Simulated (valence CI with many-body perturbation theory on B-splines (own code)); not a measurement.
The numbers below are computed, except where a source is named.
**From CI to CI+MBPT in Rg7+**

Level of theory: valence CI with perturbative core correlation (CI+MBPT): four valence electrons over a frozen Dirac-Fock core [Rn] 5f14, a basis of 9 s, 9 p, 10 d, 8 f, 5 g, 3 h, 1 i functions for each j, with the one-electron correlation potential Σ1 (screened to all orders), the two-electron term Σ2, the three-electron term Σ3, Breit, model QED; selected single and double excitations, second order for the rest, scaled by the run's own slope (own B-spline code, finite nucleus).

No measured levels were compared; by estimate terms of the open shell hold to 2 to 4 % of their energy, and close levels can change places; different configurations can be misplaced against each other by 1,000 to 8,000 cm⁻¹. Core correlation moves these levels by up to 15000 cm⁻¹, and in measured spectra 5 to 20 % of such shifts remained as error; rates that hang on mixing are uncertain with them. The start configuration was taken from a lighter ion of the sequence.

Each rung adds one term. CI alone is the Dirac-Coulomb CI over the frozen core; QED comes last and gives the full result, which names the levels. Energies are above (6d3/2^4) J=0 on the same rung, in eV.

Levels are named by their leading jj configuration (3d3/2^4 stands for four electrons in 3d with j = 3/2), which in mixed levels can hold well under half, so a name can repeat and another be missing. Letters in brackets count levels of one name in rising energy.

```csv
Level,CI alone
(6d3/2^3 6d5/2) J=1,2.693
(6d3/2^3 6d5/2) J=2,3.972
(6d3/2^3 6d5/2) J=4,4.184
(6d3/2^3 6d5/2) J=3,4.485
(6d3/2^2 6d5/2^2) J=0 [a],6.376
(6d3/2^2 6d5/2^2) J=2 [a],6.646
(6d3/2^2 6d5/2^2) J=4 [a],6.809
(6d3/2^2 6d5/2^2) J=3 [a],7.007
(6d3/2^2 6d5/2^2) J=5,7.580
(6d3/2^2 6d5/2^2) J=1,7.450
(6d3/2^2 6d5/2^2) J=6,7.994
(6d3/2^2 6d5/2^2) J=2 [b],8.170
(6d3/2^2 6d5/2^2) J=3 [b],8.329
(6d3/2^2 6d5/2^2) J=4 [b],8.385
(6d3/2^2 6d5/2^2) J=2 [c],9.330
(6d3/2^2 6d5/2^2) J=4 [c],9.911
```

Task: What do these energies become with core correlation, Breit and QED?

Result: (6d3/2^3 6d5/2) J=1 2.976 (+0.2825); (6d3/2^3 6d5/2) J=2 4.317 (+0.3449); (6d3/2^3 6d5/2) J=4 4.498 (+0.3146); (6d3/2^3 6d5/2) J=3 4.828 (+0.3429); (6d3/2^2 6d5/2^2) J=0 [a] 7.060 (+0.6844); (6d3/2^2 6d5/2^2) J=2 [a] 7.271 (+0.6253); (6d3/2^2 6d5/2^2) J=4 [a] 7.428 (+0.6196); (6d3/2^2 6d5/2^2) J=3 [a] 7.595 (+0.5880); (6d3/2^2 6d5/2^2) J=5 8.179 (+0.5990); (6d3/2^2 6d5/2^2) J=1 8.186 (+0.7366); (6d3/2^2 6d5/2^2) J=6 8.605 (+0.6107); (6d3/2^2 6d5/2^2) J=2 [b] 8.866 (+0.6965); (6d3/2^2 6d5/2^2) J=3 [b] 8.958 (+0.6289); (6d3/2^2 6d5/2^2) J=4 [b] 9.043 (+0.6587); (6d3/2^2 6d5/2^2) J=2 [c] 10.205 (+0.8749); (6d3/2^2 6d5/2^2) J=4 [c] 10.687 (+0.7764).

Task: How does the ionisation energy move along the ladder, and which term matters most?

Result: CI alone 98.85, + Σ1 100.65, + Σ2 101.60, + Σ3 101.58, + Breit 101.53, + QED 101.55 eV. The largest step is Σ1, 1.80 eV.

Time and hardware: the run behind this took 5.4 min of wall time on one thread of Intel Xeon at 2.3 GHz. The host was shared with other jobs, which can slow a run.
